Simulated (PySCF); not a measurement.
C₄H₁₀O, SMILES CCCCO. Atoms are numbered in the order given.

```xyz
15

C     -0.2951     2.5161     0.0000
C      0.5274     1.2273     0.0000
C     -0.3372    -0.0351     0.0000
C      0.4743    -1.3210     0.0000
O     -0.4284    -2.4133     0.0000
H     -0.9447     2.5716     0.8890
H      0.3524     3.4070     0.0000
H     -0.9447     2.5716    -0.8890
H      1.1924     1.2156    -0.8824
H      1.1924     1.2156     0.8824
H     -0.9987    -0.0431    -0.8837
H     -0.9987    -0.0431     0.8837
H      1.1352    -1.3415    -0.8916
H      1.1352    -1.3415     0.8916
H      0.0900    -3.2304     0.0000
```
Charge 0, spin multiplicity 1.

The structure is a stationary point at TPSSh-D3(BJ)/def2-SVP. One conformer was computed; it need not be the lowest.

Vertical ionisation energy (IE) and electron affinity (EA) in eV. Rows of orbital energies are one-electron estimates. Where ΔSCF, EOM or ADC give a negative EA the extra electron is unbound and the value depends on the basis.

```json
[
 {"level": "−ε(HOMO), −ε(LUMO), CAM-B3LYP/def2-TZVP (PySCF)", "IE": "9.29", "EA": "-1.86"},
 {"level": "−ε(HOMO), −ε(LUMO), PBE/def2-TZVP (PySCF)", "IE": "___", "EA": "___"}
]
```

Question: What belongs in the gaps? (An estimate is asked for; the answer gives what the named calculation found.)

Answer: 
- −ε(HOMO), −ε(LUMO), PBE/def2-TZVP (PySCF), IE: 6.09
- −ε(HOMO), −ε(LUMO), PBE/def2-TZVP (PySCF), EA: -0.26
